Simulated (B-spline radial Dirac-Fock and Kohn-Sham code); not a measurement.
# Bk²⁺: non-radiative channels of the N3 vacancy

System: berkelium as Bk²⁺, [Rn] 5f9, inside a Watson sphere of charge -2 and radius 2.7 Å (a model of the Madelung potential; inside it an electron's potential energy is raised by 10.7 eV).

Model: independent-particle rates on relativistic LDA orbitals of the hole state (multipoles up to L = 3, Coulomb Auger matrix elements, transition energies from Dirac-Fock). Program: an atomic code on a B-spline grid. Kinetic energies are configuration averages from the vacuum level; the two-hole energies are estimated from single-hole states.

```tsv
transition	kinetic energy (eV)	width (meV)	share (%)
N3-N4O3	14.18	518	5.6
N3-N5O3	71.01	1410	15.1
N3-N4O5	142.8	295	3.2
N3-N5O4	187.3	1270	13.6
N3-N5O5	199.8	1520	16.3
N3-N5P1	270.5	233	2.5
N3-N5P2	296.1	211	2.3
N3-N7O1	318.7	241	2.6
N3-N6O3	461.0	537	5.8
N3-N7O3	476.0	652	7.0
```

Coster-Kronig rates are the weakest part of this model and often come out 1.5 to 2.5 times too large. The listed channels hold 74 % of the non-radiative rate. Summed by principal shells, of 9.31 eV in all: NNO 81.9 %, NNP 10.3 %, NOO 6.1 %, NOP 0.9 %, NNN 0.7 %.

Values without a named source are computed, but for edge energies of neutral atoms, which are taken from tables.
